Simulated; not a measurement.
Relaxation of C2H6FNOSi (12 atoms, charge 0, multiplicity 1), to a largest force component of 0.02 eV/Å in at most 40 steps.

The calculation used an electronic-structure code, UKS PBE/STO-3G.

```xyz
12
Properties=species:S:1:pos:R:3
C -1.145 -0.498 -0.327
C -0.292 0.220 0.659
N 0.613 -0.566 1.479
O 0.118 1.553 0.432
Si 1.067 1.533 -0.789
F 0.330 1.214 -2.165
H -1.799 -1.178 0.186
H -0.589 -0.981 -1.108
H -1.857 0.282 -0.784
H 1.215 -1.179 0.931
H 0.106 -1.176 2.136
H 2.312 0.720 -0.616
```

Where does it end, and by what steps?

It converged. Limits of this set-up: minimal basis. After 24 steps the energy has fallen by 3.285 eV; H10 moved furthest, 1.36 Å.

```tsv
step	energy less start (eV)	largest force component (eV/Å)	accepted
0	0.0000	7.133	yes
1	-1.2746	4.154	yes
2	-1.8822	2.433	yes
3	-2.1611	2.164	yes
4	-2.3499	1.135	yes
5	-2.4832	0.721	yes
6	-2.5870	0.893	yes
7	-2.6817	0.959	yes
8	-2.7711	0.733	yes
9	-2.8421	1.152	yes
10	-2.8986	0.348	yes
11	-2.9268	0.470	yes
12	-2.9293	0.756	yes
13	-2.9828	0.262	yes
14	-3.0415	0.391	yes
15	-3.1339	0.413	yes
16	-3.2270	0.682	yes
17	-3.2643	0.253	yes
18	-3.2770	0.116	yes
19	-3.2816	0.109	yes
20	-3.2543	0.539	no
21	-3.2839	0.056	yes
22	-3.2834	0.080	no
23	-3.2847	0.024	yes
24	-3.2848	0.017	yes
```

```xyz
12
Properties=species:S:1:pos:R:3
C -0.854 -0.582 -0.552
C -0.042 0.021 0.599
N 0.619 -0.857 1.498
O 0.078 1.334 0.779
Si 0.917 2.019 -0.848
F -0.347 1.558 -1.910
H -1.930 -0.602 -0.290
H -0.517 -1.602 -0.810
H -0.721 0.198 -1.400
H 0.230 -1.826 1.608
H 0.974 -0.431 2.391
H 1.670 0.715 -1.031
```

Whether the end is a true minimum wasn't checked by a vibrational analysis.

Time of the run: 2.5 min on 1 CPU thread of a shared host.
